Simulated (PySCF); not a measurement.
This PySCF input asks for the NMR shieldings of SMILES C#[C][GaH][C](C)(C)CO[SiH3], C₆H₁₃GaOSi; the geometry comes from GFN2-xTB.

```python
import basis_set_exchange as bse
import numpy as np
from pyscf import gto, dft
from pyscf.prop import nmr

atoms = """
C     1.649327    0.038123   -3.561704
C     1.576286    0.242808   -2.372761
Ga    1.445370    0.557419   -0.435686
C     0.367212   -0.720329    0.790907
C     0.912245   -1.178002    2.141488
C    -0.142307   -1.909768   -0.023040
C    -0.755857    0.302239    0.973500
O    -0.649741    1.216145   -0.127302
Si   -1.879491    2.225907   -0.554998
H     1.717201   -0.134359   -4.601350
H     2.271265    1.775550    0.131026
H     1.696444   -1.920182    1.995660
H     0.123091   -1.626073    2.750676
H     1.335620   -0.334692    2.690570
H    -0.935386   -2.447039    0.502603
H    -0.530073   -1.562251   -0.984869
H     0.673583   -2.606099   -0.222074
H    -0.624964    0.869238    1.902023
H    -1.756435   -0.145498    0.976978
H    -1.297915    2.875356   -1.716757
H    -2.156448    3.111231    0.579984
H    -3.049437    1.389662   -0.835724
"""
names = dict.fromkeys(["C", "Ga", "O", "Si", "H"], "pcSseg-1")
basis = {el: gto.basis.parse(bse.get_basis(n, elements=[el], fmt="nwchem")) for el, n in names.items()}
mol = gto.M(atom=atoms, basis=basis, charge=0, verbose=0)
mf = dft.RKS(mol, xc="PBE0")
mf.grids.level = 2
mf.grids.alignment = dft.numint.BLKSIZE   # the property module wants whole blocks of grid points
mf.conv_tol = 1e-9
mf.kernel()

calc = nmr.RKS(mf)   # GIAO
C = mf.mo_coeff
Co = C[:, mf.mo_occ > 0]
resp = mf.gen_response(singlet=True, hermi=2)
def vind(x):   # induced exchange potential for any number of trial vectors
    d = np.einsum("pi,xij,qj->xpq", C, 2 * x.reshape(-1, C.shape[1], Co.shape[1]), Co, optimize=True)
    return np.einsum("xpq,pi,qj->xij", resp(d - d.transpose(0, 2, 1)), C, Co, optimize=True).ravel()
mo1, _ = nmr.rhf.solve_mo1(calc, with_cphf=vind)
sigma = calc.kernel(mo1)
for i, s in enumerate(sigma):   # ppm
    w = np.linalg.eigvalsh((s + s.T) / 2)
    print("%2d %-2s iso %8.1f  s11 %8.1f  s22 %8.1f  s33 %8.1f" % (i, mol.atom_pure_symbol(i), w.mean(), *w))
```

Problem. What are the results?

Solution. 
```
 0 C  iso     83.2  s11     -1.4  s22      2.4  s33    248.6
 1 C  iso     87.1  s11    -14.9  s22    -12.2  s33    288.5
 2 Ga iso   1408.2  s11   1326.1  s22   1394.6  s33   1504.1
 3 C  iso    144.8  s11    111.2  s22    160.0  s33    163.3
 4 C  iso    161.0  s11    142.9  s22    154.9  s33    185.2
 5 C  iso    157.8  s11    138.4  s22    154.1  s33    181.0
 6 C  iso     99.4  s11     60.7  s22     96.1  s33    141.5
 7 O  iso    314.8  s11    273.8  s22    319.0  s33    351.5
 8 Si iso    376.6  s11    329.9  s22    342.7  s33    457.3
 9 H  iso     29.8  s11     24.4  s22     24.7  s33     40.2
10 H  iso     26.1  s11     20.4  s22     21.3  s33     36.4
11 H  iso     30.5  s11     26.1  s22     28.0  s33     37.3
12 H  iso     30.7  s11     26.9  s22     28.0  s33     37.2
13 H  iso     29.9  s11     24.9  s22     28.6  s33     36.2
14 H  iso     30.7  s11     27.2  s22     27.9  s33     37.0
15 H  iso     29.2  s11     24.8  s22     29.2  s33     33.6
16 H  iso     30.1  s11     26.4  s22     27.6  s33     36.4
17 H  iso     27.4  s11     22.9  s22     28.6  s33     30.6
18 H  iso     28.2  s11     23.7  s22     29.2  s33     31.8
19 H  iso     26.9  s11     22.6  s22     26.0  s33     31.9
20 H  iso     26.9  s11     23.2  s22     25.0  s33     32.6
21 H  iso     26.9  s11     23.2  s22     25.5  s33     32.0
```

These numbers come from an equivalent density-fitted implementation of the same equations, which agrees with the script to about 0.01 ppm for H and up to a few tenths of a ppm for heavy atoms, so last digits may differ.

Relativistic effects, spin–orbit coupling among them, are left out; they matter for Ga and for the light atoms bonded to it.

Size and cost of the density-fitted run: 249 basis functions, 2.2 min wall time on 1 thread of an Arm Neoverse N1, shared host; peak memory 1.1 GiB.
